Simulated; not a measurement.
Trial structure: Ga2H4O2 (intended: SMILES [OH][GaH][O][GaH2]), torsions set: O1-Ga2-O3-Ga4 = 120 deg, H5-O1-Ga2-O3 = 120 deg, Ga2-O3-Ga4-H7 = 60 deg.

```xyz
8

O     -2.0880     1.1930    -0.6473
Ga    -0.1458     0.9832    -0.2184
O      0.0384    -0.5876     1.0646
Ga     1.0313    -1.8374     0.4183
H     -2.3215     2.1116    -0.3408
H      0.3254     2.3582     0.5117
H      2.6309    -1.4353     0.0349
H      0.5294    -2.7856    -0.8230
```
Charge 0, spin multiplicity 1.

Method: PBE0/def2-TZVP, restricted as run.

After 15 energy evaluations the energy has fallen by 62.4 kcal/mol and the intended bonds are there. The end point (C1): very flat along one mode (25i cm⁻¹, too small to tell a shallow saddle point from a minimum). The set torsions now read 152, 178, -11°.

Final geometry:
```xyz
8

O     -2.0408     1.5117    -0.6150
Ga    -0.5215     1.0247     0.1815
O     -0.2103    -0.7072     0.0441
Ga     1.1818    -1.8103     0.0065
H     -2.2367     2.4465    -0.5260
H      0.3974     2.0275     0.9387
H      2.6038    -1.1675    -0.1400
H      0.8264    -3.3253     0.1102
```

Another start of this set ends 1.51 kcal/mol lower at this level (same bonds; that end against this one: another conformation, with the O–H bond syn to the bridging O where here it is anti, and Ga–O–Ga–O torsions 180° against 152°; Cs). Bonds are judged by distance (1.2 times the sum of covalent radii, 1.32 for bridging hydrogen, 1.5 where pieces are held stiffly; atoms across a flat four-ring of two O, N, S or halogen bridges, and doubly bridged s-block atoms, are not joined).
